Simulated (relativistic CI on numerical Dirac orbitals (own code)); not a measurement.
**Electric-dipole lines of Rn XXV**

Calculated at this level of theory: Dirac-Coulomb-Breit CI, separate exchange-only KLI orbitals for each configuration, model QED (radiative potential, 1s self-energy scaled to tabulated hydrogen-like ionisation energies), unscaled Slater integrals (own radial code, finite nucleus).

Configurations in the expansion (outside the closed core [Kr] 4d10): 4f¹⁴5s², 4f¹⁴5s5p, 4f¹⁴5s5d, 4f¹³5s²5p, 4f¹⁴5s5f, 4f¹⁴5p5d, 4f¹⁴5s5g, 4f¹³5s²5d, 4f¹⁴5s6s, 4f¹⁴5s6p, 4f¹⁴5p5g, 4f¹³5s²5f, 4f¹⁴5d5f, 4f¹³5s²6s, 4f¹⁴5s6d, 4f¹³5s²6p, 4f¹⁴5p², 4f¹³5p³, 4f¹³5p²5d, 4f¹⁴5d², 4f¹³5p5d², 4f¹³5d³, 4f¹⁴5f², 4f¹³5p5f², 4f¹³5d5f², 4f¹⁴5p5f, 4f¹³5p²5f, 4f¹³5p5d5f, 4f¹⁴5g², 4f¹³5p5g², 4f¹³5d5g², 4f¹⁴5d5g, 4f¹³5p5d5g, 4f¹³5d²5g. Double excitations out of closed p, d and f shells are left out; levels of such configurations are missing from the list, as are those of other unlisted configurations, and high levels can miss mixing partners. These lack a partner that the ground configuration has and come out too high: 4f¹³5s²6s, 4f¹³5s²6p, 4f¹³5s²5f.

| λ vac (nm) | Lower | Upper | A (s⁻¹) | E lower (eV) | E upper (eV) |
| --- | --- | --- | --- | --- | --- |
| 5.7320 | 4f¹³5s²5p ³G5 [13] | 4f¹³5s²6s ³F°4 [156] | 5.62e+11 | 168.563 | 384.866 |
| 8.9740 | 4f¹³5s²5p ³G3 [9] | 4f¹³5s²5d ³G°3 [40] | 2.21e+11 | 131.226 | 269.386 |
| 8.9909 | 4f¹³5s²5p ³D3 [7] | 4f¹³5s²5d ³G°4 [34] | 2.00e+11 | 124.105 | 262.004 |
| 9.0228 | 4f¹³5s²5p ³G4 [8] | 4f¹³5s²5d ³G°4 [34] | 2.79e+11 | 124.592 | 262.004 |
| 9.0330 | 4f¹³5s²5p ³D3 [7] | 4f¹³5s²5d ³F°3 [33] | 3.68e+11 | 124.105 | 261.361 |
| 9.1322 | 4f¹³5s²5p ³G3 [9] | 4f¹³5s²5d ³H°4 [36] | 4.74e+11 | 131.226 | 266.993 |
| 9.1476 | 4f¹³5s²5p ³G4 [8] | 4f¹³5s²5d ³H°5 [32] | 4.85e+11 | 124.592 | 260.129 |
| 9.1573 | 4f¹⁴5s5p ³P°0 [2] | 4f¹⁴5s5d ³D1 [21] | 3.09e+11 | 48.630 | 184.024 |
| 9.2052 | 4f¹³5p³ ³H6 [79] | 4f¹³5p²5d ³I°7 [373] | 6.58e+11 | 329.321 | 464.011 |
| 9.2090 | 4f¹³5s²5p ³D3 [7] | 4f¹³5s²5d ³P°2 [31] | 4.78e+11 | 124.105 | 258.738 |
| 9.2926 | 4f¹⁴5p² ³P0 [6] | 4f¹⁴5p5d ³D°1 [28] | 5.85e+11 | 111.485 | 244.908 |
| 9.3482 | 4f¹⁴5s5p ³P°1 [3] | 4f¹⁴5s5d ³D2 [22] | 4.90e+11 | 52.636 | 185.266 |
| 9.4260 | 4f¹⁴5p5d ³F°3 [29] | 4f¹⁴5d² ¹G4 [136] | 3.92e+11 | 248.819 | 380.353 |
| 9.4485 | 4f¹⁴5p² ¹D2 [12] | 4f¹⁴5p5d ³F°3 [53] | 4.11e+11 | 153.060 | 284.281 |
| 10.820 | 4f¹⁴5s5d ³D1 [21] | 4f¹⁴5s5f ³F°2 [66] | 4.56e+11 | 184.024 | 298.609 |
| 10.821 | 4f¹⁴5p5d ³F°2 [27] | 4f¹⁴5p5f ³G3 [99] | 3.90e+11 | 236.109 | 350.691 |
| 10.843 | 4f¹⁴5s5d ³D2 [22] | 4f¹⁴5s5f ³F°3 [67] | 4.12e+11 | 185.266 | 299.610 |
| 10.857 | 4f¹³5s²5d ³H°4 [36] | 4f¹³5s²5f ³I5 [140] | 4.19e+11 | 266.993 | 381.186 |
| 10.876 | 4f¹³5s²5d ³G°4 [34] | 4f¹³5s²5f ³H5 [120] | 3.10e+11 | 262.004 | 376.000 |
| 10.877 | 4f¹³5s²5d ³H°5 [32] | 4f¹³5s²5f ³I6 [112] | 4.43e+11 | 260.129 | 374.114 |
| 11.369 | 4f¹⁴5s5d ³D3 [23] | 4f¹⁴5s5f ³F°4 [69] | 5.67e+11 | 192.109 | 301.161 |
| 11.505 | 4f¹³5s²5d ³H°6 [37] | 4f¹³5s²5f ³I7 [117] | 4.09e+11 | 267.846 | 375.608 |
| 11.512 | 4f¹³5s²5d ³H°5 [47] | 4f¹³5s²5f ³I6 [149] | 4.07e+11 | 275.529 | 383.230 |
| 11.513 | 4f¹³5s²5d ³F°4 [41] | 4f¹³5s²5f ³G5 [127] | 2.61e+11 | 270.025 | 377.717 |
| 11.526 | 4f¹³5s²5d ³G°4 [50] | 4f¹³5s²5f ³H5 [158] | 3.32e+11 | 277.504 | 385.076 |
| 11.534 | 4f¹³5s²5d ³G°5 [43] | 4f¹³5s²5f ³H6 [128] | 3.29e+11 | 270.393 | 377.884 |
| 11.781 | 4f¹⁴5s5d ¹D2 [25] | 4f¹⁴5s5f ¹F°3 [71] | 6.09e+11 | 203.272 | 308.508 |
| 11.782 | 4f¹⁴5p5d ³P°2 [30] | 4f¹⁴5p5f ³D3 [104] | 3.08e+11 | 249.071 | 354.304 |
| 11.867 | 4f¹⁴5p5d ³F°3 [29] | 4f¹⁴5p5f ³G4 [102] | 2.24e+11 | 248.819 | 353.298 |
| 12.023 | 4f¹⁴5s² ¹S0 [1] | 4f¹⁴5s5p ¹P°1 [5] | 2.91e+11 | 0.000 | 103.122 |
| 12.117 | 4f¹³5p³ ⁵F5 [73] | 4f¹³5p²5d ³H°6 [288] | 3.24e+11 | 325.679 | 428.002 |
| 12.304 | 4f¹⁴5s5f ¹F°3 [71] | 4f¹⁴5p5f ¹G4 [191] | 7.44e+11 | 308.508 | 409.273 |
| 12.346 | 4f¹⁴5s5p ³P°1 [3] | 4f¹⁴5p² ¹D2 [12] | 1.06e+11 | 52.636 | 153.060 |
| 12.380 | 4f¹⁴5s5p ¹P°1 [5] | 4f¹⁴5s5d ¹D2 [25] | 4.51e+11 | 103.122 | 203.272 |
| 12.412 | 4f¹³5s²5p ¹F3 [15] | 4f¹³5s²5d ³F°4 [41] | 1.26e+11 | 170.136 | 270.025 |
| 12.415 | 4f¹⁴5p² ³P2 [24] | 4f¹⁴5p5d ³P°2 [61] | 3.11e+11 | 192.382 | 292.247 |
| 12.483 | 4f¹³5s²5p ³F3 [20] | 4f¹³5s²5d ³G°4 [50] | 1.87e+11 | 178.179 | 277.504 |
| 12.488 | 4f¹³5s²5p ³G5 [13] | 4f¹³5s²5d ³H°6 [37] | 2.59e+11 | 168.563 | 267.846 |
| 12.492 | 4f¹³5s²5p ³G4 [18] | 4f¹³5s²5d ³H°5 [47] | 2.57e+11 | 176.279 | 275.529 |
| 12.511 | 4f¹³5s²5p ³F4 [16] | 4f¹³5s²5d ³G°5 [43] | 1.80e+11 | 171.289 | 270.393 |
| 12.526 | 4f¹⁴5s5p ³P°2 [4] | 4f¹⁴5p² ³P2 [24] | 1.72e+11 | 93.397 | 192.382 |
| 12.560 | 4f¹⁴5s5p ³P°2 [4] | 4f¹⁴5s5d ³D3 [23] | 2.47e+11 | 93.397 | 192.109 |
| 12.593 | 4f¹⁴5s5f ³F°4 [69] | 4f¹⁴5p5f ³G5 [183] | 5.32e+11 | 301.161 | 399.614 |
| 12.802 | 4f¹⁴5p² ³P1 [11] | 4f¹⁴5p5d ³P°2 [30] | 1.94e+11 | 152.221 | 249.071 |
| 12.947 | 4f¹⁴5p² ¹D2 [12] | 4f¹⁴5p5d ³F°3 [29] | 1.36e+11 | 153.060 | 248.819 |

Terms are leading LS components. Brackets give the number of a level in order of energy, since labels repeat. The list gives strong lines, with weight on those to low levels, without lines whose two gauges differ by over a factor of 2.5, among the lowest 400 of 10579 levels, so that lines to higher ones, which can be the strongest, are missing. Levels whose partners in the same complex of configurations lie outside the list can be far off, and so can their lines. Rates are taken at the computed energies, electric ones in the length gauge.

At this charge energies of transitions that change n are usually good to better than 1 %, and those within a shell (Δn = 0) to a few per cent.

LS names give the leading component of a level, which can be under half, so a name can repeat, a term be missing and a line seem to break the LS rules.

The run behind this took 17 s (wall time) on one thread of Arm Neoverse V1. The host was shared with other jobs.
